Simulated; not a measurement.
Consider the ligand exchange at the In–C bond: `O=[CH][InH][SiH2]O` + H–F → `O[SiH2][InH][F]` + `C=O`.

Computed with an electronic-structure code on PBE0-D4/def2-TZVP structures; ΔE is electronic, products minus reactants. CBS: MP2 limit from def2 TZ/QZ plus the TZ coupled-cluster correction, frozen cores. This one scheme is used for every species. DFT in def2-TZVPP. B3LYP here is the variant with VWN-RPA as its local correlation; programs differ in this. def2 core potentials past Kr. For In outer-core shells are correlated without core-valence functions, which leaves a few kJ/mol of doubt a bond. One conformer a species, not always the lowest.

CCSD(T)/CBS gives -104.6 kJ/mol.

(1) Another level gave -112.0 kJ/mol. Which?
A. PBE-QIDH/def2-TZVPP
B. B3LYP/def2-TZVPP
C. RPA@PBE/def2-TZVPP
D. ωB97X-V/def2-TZVPP

(2) What do rigid-rotor, harmonic-oscillator terms from PBE0-D4/def2-TZVP frequencies (298.15 K, 1 bar) make of the CCSD(T)/CBS value? (An estimate is asked.)

Largest T1 diagnostic among the species: 0.016.

## Answers

(1) D. ωB97X-V -112.0, RPA@PBE/def2-TZVPP -99.4, B3LYP -118.3, PBE-QIDH -103.6 kJ/mol.

(2) Computed: ΔZPE = +5.6 kJ/mol, ΔH = -102.0 kJ/mol, ΔS = 0 J/(mol·K), ΔG = -102.1 kJ/mol. Modes under 50 cm⁻¹ make the entropy rough.

The D4 term adds +7.1 kJ/mol with B3LYP and +4.1 kJ/mol with PBE0; it sums over pairs of atoms, weighted by their polarisabilities, and B3LYP, whose exchange is more repulsive, gets the larger term. At CCSD(T), def2-SVP lies −8.6 kJ/mol from the extrapolated value and def2-TZVPP +4.7 kJ/mol. Leaving LDA and LC-ωPBE aside and taking each functional with its dispersion term where it has one, the values, not all of them listed here, spread over 20.6 kJ/mol, from B97M-V to HSE06-D4. LDA lies +11.3 kJ/mol from PBE without D4.

CCSD(T)/CBS has its own doubt, a few kJ/mol and more with outer-core shells, so smaller differences from it don't rank the levels.

Wall-clock times of runs on species here (2 to 10 atoms): HSE06-D4/def2-TZVPP single point, 0.45 s on 2 threads; LC-wPBE/def2-TZVPP single point (2 runs), 1.6 to 3.4 s each on 4 threads; B97M-V/def2-TZVPP single point (4 runs), 0.45 to 12 s each on 2 to 4 threads; PBE0-D4/def2-TZVP vibrational analysis (4 runs), 1.2 s to 3.1 min each on 2 to 4 threads. They ran on Arm Neoverse V1 or Intel Xeon Platinum 8488C (where recorded). Some hosts were shared, so the times are rough. The program was a development build.
